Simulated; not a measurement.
Results of a calculation; reference values are marked as such.
Es III, 97 electrons, occupied as [Rn] 5f11 (the NIST ground configuration). Level of theory: Dirac Kohn-Sham, LDA (Slater exchange, Perdew-Wang correlation), spin-unpolarised, spherical densities, point nucleus; open shells fill j = l - 1/2 first (a radial shooting solver on a logarithmic mesh with Libxc functionals).

X-ray form factor f0, the Fourier transform of the density (f0(0) = 97):

sin(theta)/lambda (1/angstrom),f0 (electrons)
0.05,96.032
0.1,93.316
0.15,89.327
0.2,84.641
0.25,79.757
0.3,75.019
0.4,66.603
0.5,59.725
0.6,54.085
0.8,45.330
1,38.810
1.25,32.564
1.5,27.539
2,20.039

Cost: the run behind this took 0.29 s of wall time on one thread (processor not recorded).
